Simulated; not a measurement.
One geometry of mer-MoCl3(py)3 (C15H15Cl3MoN3), several levels of theory.

```yaml
crystal:
  periodic: [false, false, false]
  atoms:
    - {symbol: C, position_ang: [-1.805943, 0.740242, -0.891432]}
    - {symbol: C, position_ang: [-3.202323, 0.763723, -0.911007]}
    - {symbol: C, position_ang: [-3.915555, -0.022085, 0.007877]}
    - {symbol: C, position_ang: [-3.189686, -0.799835, 0.923683]}
    - {symbol: C, position_ang: [-1.793768, -0.760860, 0.897987]}
    - {symbol: C, position_ang: [0.310051, 2.866741, 0.931845]}
    - {symbol: C, position_ang: [0.262054, 4.262743, 0.955513]}
    - {symbol: C, position_ang: [1.015924, 4.987657, 0.019990]}
    - {symbol: C, position_ang: [1.794530, 4.278811, -0.907195]}
    - {symbol: C, position_ang: [1.789025, 2.882050, -0.879050]}
    - {symbol: C, position_ang: [0.339991, -2.862657, -0.934727]}
    - {symbol: C, position_ang: [0.307594, -4.259093, -0.958700]}
    - {symbol: C, position_ang: [1.070893, -4.975804, -0.024532]}
    - {symbol: C, position_ang: [1.842811, -4.258559, 0.901693]}
    - {symbol: C, position_ang: [1.821659, -2.861932, 0.873904]}
    - {symbol: Cl, position_ang: [0.972912, -0.041237, 2.416710]}
    - {symbol: Cl, position_ang: [0.963046, 0.053242, -2.419697]}
    - {symbol: Cl, position_ang: [3.470888, 0.018555, -0.006109]}
    - {symbol: Mo, position_ang: [1.098412, 0.006243, -0.001746]}
    - {symbol: N, position_ang: [-1.102041, -0.006461, 0.001740]}
    - {symbol: N, position_ang: [1.053969, 2.183771, 0.025220]}
    - {symbol: N, position_ang: [1.077582, -2.171677, -0.029081]}
    - {symbol: H, position_ang: [-1.201610, 1.298045, -1.622522]}
    - {symbol: H, position_ang: [-3.719720, 1.389906, -1.652351]}
    - {symbol: H, position_ang: [-5.015794, -0.028216, 0.010268]}
    - {symbol: H, position_ang: [-3.696864, -1.431882, 1.667125]}
    - {symbol: H, position_ang: [-1.180130, -1.312006, 1.626323]}
    - {symbol: H, position_ang: [-0.226902, 2.248970, 1.667979]}
    - {symbol: H, position_ang: [-0.355103, 4.769301, 1.711387]}
    - {symbol: H, position_ang: [1.001521, 6.087941, 0.017414]}
    - {symbol: H, position_ang: [2.410361, 4.799059, -1.654920]}
    - {symbol: H, position_ang: [2.375361, 2.276362, -1.584851]}
    - {symbol: H, position_ang: [-0.204788, -2.250610, -1.669876]}
    - {symbol: H, position_ang: [-0.304894, -4.772273, -1.713834]}
    - {symbol: H, position_ang: [1.068882, -6.076181, -0.022299]}
    - {symbol: H, position_ang: [2.465506, -4.772112, 1.648314]}
    - {symbol: H, position_ang: [2.402149, -2.249861, 1.578958]}
basis:
  gaussian: {orbitals: def2-TZVP, fitting: {mean_field: def2-universal-jkfit}, initial_orbitals: start.molden}
magnetization: {spin_polarized: true, initial_magnetization: 3}
hamiltonian: {xc: {name: revPBE}, dispersion: d4}
scf: {omitted_lower_state_checks: [starts]}
output: {orbitals: {seedname: orbitals}}
```

The file start.molden holds the orbitals of an earlier run on this structure, at another level or in another basis.

```sh
$ dft run in.yaml --threads 4 --pin off --events-out ev --progress --plain --max-ram 46080MiB --backend cuda --devices 0, --max-vram 37GiB
```

It prints (some lines left out):

```
Functional definition: revPBE
2265 factors; integrals over basis functions are off by at most 1.2e0 eV
mean field evaluation 1: about -59695.9943 eV, gradient 1.5e1 eV
mean field evaluation 2: about -59696.4267 eV, gradient 6.7e-1 eV
mean field evaluation 4: about -59696.4462 eV, gradient 2.0e-1 eV
mean field evaluation 8: about -59696.4465 eV, gradient 2.1e-5 eV
mean field -59696.44646457 eV, -2193.8039438683 hartree, gradient 2.1e-5 eV, S^2 3.767662; 0 other end points of the search recorded, 0 dependent functions left out
reference -59696.44657981 eV, -2193.8039481031 hartree; 97, 94 occupied and 702, 705 virtual orbitals, 2265 factors
Total energy: -59701.30261634 eV, -2193.9824041542 hartree
Checks for a lower state left out: starts
```

Hardware: 4 threads of AMD EPYC 7R13 on a shared host and a share (37 GiB) of an NVIDIA H100 80GB HBM3. Wall time 6.5 s, peak host memory 1.3 GiB.

As the first input, with `gaussian: {orbitals: STO-3G}`, `hamiltonian: {xc: hf}` (abridged; 1.9 s):

```
Functional definition: HF
mean field evaluation 16: about -164116.2770 eV, gradient 1.6e-5 eV
mean field -164116.27702427 eV, -6031.1619386339 hartree, gradient 1.6e-5 eV, S^2 6.725937
Total energy: -164116.27702427 eV, -6031.1619386339 hartree
Checks for a lower state left out: starts
```

As the first input, with `gaussian: {orbitals: def2-SVP, fitting: {mean_field: def2-universal-jkfit}, initial_orbitals: start.molden}`, `hamiltonian: {xc: pbe0, dispersion: d4}` (abridged; 3.9 s):

```
Functional definition: PBE0
mean field -59636.70556101 eV, -2191.6085061562 hartree, gradient 1.3e-5 eV, S^2 3.771397
Total energy: -59638.27901058 eV, -2191.6663293614 hartree
Checks for a lower state left out: starts
```

Geometry: PBE-D4/def2-SVP.

In the def2 sets Mo takes a core potential, while STO-3G treats all electrons; there is no spin–orbit coupling. Single mean-field runs in def2-SVP, def2-TZVP are fitted with def2-universal-jkfit. At HF/STO-3G the charge 0 quartet is spin-contaminated (final ⟨S²⟩ up to 6.73, 3.75 for a pure state).
